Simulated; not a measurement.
The lutetium ion Lu+, 70 electrons, occupied as [Xe] 4f14 6s2. All-electron calculation, scalar-relativistic Kohn-Sham, PW91, spin-unpolarised, spherical densities, finite nucleus; Fermi nuclear charge, rms radius 5.37 fm. Program: a radial shooting solver on a logarithmic mesh with Libxc functionals.

Normalised radial functions P(r) = r R(r), r in bohr:

```
   r/bohr * 4d, o 6p (the largest magnitude, 1.49, reaches the edge; | marks zero, & curves that meet)
 0.001821                             &
 0.002119                             &
 0.002487                             &
 0.002896                             &
 0.003398                             &
 0.003956                             &
 0.004642                             &
 0.005448                             &
 0.006342                             &
 0.007442                             &
 0.008664                             &
  0.01017                             &
  0.01193                             &
  0.01389                             *o
   0.0163                             *o
  0.01898                             |&
  0.02227                             |&
  0.02613                             |o*
  0.03042                             |o*
   0.0357                             |o *
  0.04156                             |o  *
  0.04877                             |o    *
  0.05678                             |o     *
  0.06663                             |o       *
  0.07819                             o           *
  0.09103                             o             *
   0.1068                            o|              *
   0.1244                            o|               *
   0.1459                           o |              *
   0.1713                           o |           *
   0.1994                            o|      *
    0.234                            *o
   0.2724                     *       |o
   0.3196            *                | o
   0.3721      *                      |  o
   0.4367  *                          | o
   0.5124  *                          | o
   0.5966     *                       o
   0.7001         *                 o |
    0.815              *           o  |
   0.9564                   *     o   |
    1.122                       * o   |
    1.307                         o*  |
    1.533                           o*|
    1.785                            *|o
    2.095                             *   o
    2.458                             *      o
    2.862                             *        o
    3.358                             *         o
     3.91                             *         o
    4.588                             *        o
    5.341                             *      o
    6.268                             *    o
    7.355                             *  o
    8.563                             * o
    10.05                             *o
     11.7                             &
    13.73                             &
```

4d: eigenvalue -200.83 eV, 1 radial node at r = 0.231 bohr, <r> = 0.548 bohr, 90 % of the charge inside 0.823 bohr. 6p (empty): eigenvalue -6.606 eV, 4 radial nodes at r = 0.0831, 0.242, 0.598, 1.69 bohr, <r> = 4.24 bohr, 90 % of the charge inside 6.23 bohr.

Time and hardware: the calculation behind this took 0.16 s of wall time on one thread (processor not recorded).
